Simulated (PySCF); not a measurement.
C2H9InS, neutral, multiplicity 1. Atoms are numbered in the order given.

```xyz
13

In    -0.0858    -0.4045    -0.4661
H     -1.2228    -1.7052    -0.1257
C      2.0549    -0.7283    -0.0693
H      2.2118    -1.3336     0.8459
H      2.5896     0.2370     0.0390
H      2.5154    -1.2754    -0.9175
C     -0.7012     1.3231    -1.6707
H     -1.7240     1.6505    -1.3991
H     -0.7051     1.0460    -2.7447
H     -0.0010     2.1716    -1.5385
S     -0.5169     0.8827     2.1363
H     -0.0032    -0.1762     2.8224
H      0.6908     1.5138     2.1196
```

The structure is a stationary point at PBE-D3(BJ)/def2-SVP. The structure was generated by enumeration; whether it is a known compound was not checked. The def2 effective core potentials stand for the cores of In; spin–orbit coupling is left out.

Level of theory: PBE-D3(BJ)/def2-SVP in PySCF.

Frequencies are harmonic and unscaled.

Computed normal modes with their intensities:
```csv
mode,ν (cm⁻¹),IR (km/mol),moving atoms (share of kinetic energy)
1,23,14.5,H 91 %
2,61,0.1,H 97 %
3,70,2.6,"C 43 %, H 27 %, S 23 %"
4,76,0.2,H 95 %
5,86,2.5,"C 44 %, H 33 %, In 13 %, S 9 %"
6,109,3.4,"C 54 %, H 34 %, In 12 %"
7,133,5.4,"S 75 %, In 21 %"
8,306,4.0,H 96 %
9,329,36.5,H 94 %
10,430,104.3,"H 85 %, C 9 %"
11,444,39.2,H 91 %
12,458,21.0,"C 68 %, H 26 %"
13,484,7.3,"C 57 %, H 32 %, In 11 %"
14,618,5.5,"H 85 %, C 14 %"
15,675,63.9,"H 85 %, C 15 %"
16,680,104.3,"H 81 %, C 17 %"
17,706,66.3,"H 81 %, C 18 %"
18,1126,1.1,"H 82 %, C 18 %"
19,1130,0.0,"H 83 %, C 17 %"
20,1140,1.1,H 97 %
21,1381,1.5,H 95 %
22,1385,0.0,H 95 %
23,1387,1.5,H 95 %
24,1389,0.5,H 95 %
25,1665,277.6,H 99 %
26,2617,2.5,H 97 %
27,2641,1.3,H 97 %
28,2970,15.8,H 97 %
29,2976,12.6,H 97 %
30,3072,9.7,"H 91 %, C 9 %"
31,3078,9.0,"H 91 %, C 9 %"
32,3079,12.1,"H 91 %, C 9 %"
33,3090,9.0,"H 90 %, C 10 %"
```
